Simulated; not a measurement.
ClH2OSSi (`O[SiH]([S])Cl`) radical. Charge 0, multiplicity 2.

```xyz
6

O     0.877   -0.361    0.989
Si   -0.019    0.327   -0.182
S    -0.105   -0.815   -1.958
Cl   -2.009    0.455    0.313
H     0.728   -1.290    1.181
H     0.528    1.683   -0.342
```

Q: What are the harmonic wavenumbers in cm⁻¹ at PBE0-D4/def2-TZVP (finite differences of forces, unscaled)? (Best estimate.)

A: Computed: 138, 189, 282, 335, 511, 548, 750, 793, 883, 945, 2294, 3902.

Q: Is this a minimum?

A: Yes, all 12 modes are real.

Q: Give the ideal-gas thermochemistry at 298.15 K and 1 bar (rigid rotor, harmonic oscillator; point group C1, symmetry number 1).

A: Zero-point energy 69.2 kJ/mol; H(298) − E = 86.3 kJ/mol; entropy 327.9 J/(mol·K), of which translation 167.9, rotation 113.6, vibration 40.7, electronic 5.8; G(298) − E = -11.4 kJ/mol.

Q: And at 400, 500, 600, 800 and 1000 K?

A: 
```tsv
T (K)	H − E (kJ/mol)	S (J/mol/K)	G − E (kJ/mol)
400	95.3	353.8	-46.2
500	105.0	375.4	-82.7
600	115.3	394.2	-121.2
800	137.1	425.4	-203.3
1000	159.8	450.8	-290.9
```

Q: Rotational constants (cm⁻¹)?

A: 0.1427, 0.0897, 0.06011.

Wall-clock times of runs on this molecule (6 atoms): PBE0-D4/def2-TZVP relaxation, 54 s; PBE0-D4/def2-TZVP vibrational analysis, 78 s. They ran on 4 threads of Arm Neoverse V1. The hosts were shared, so the times are rough. The program was a development build.
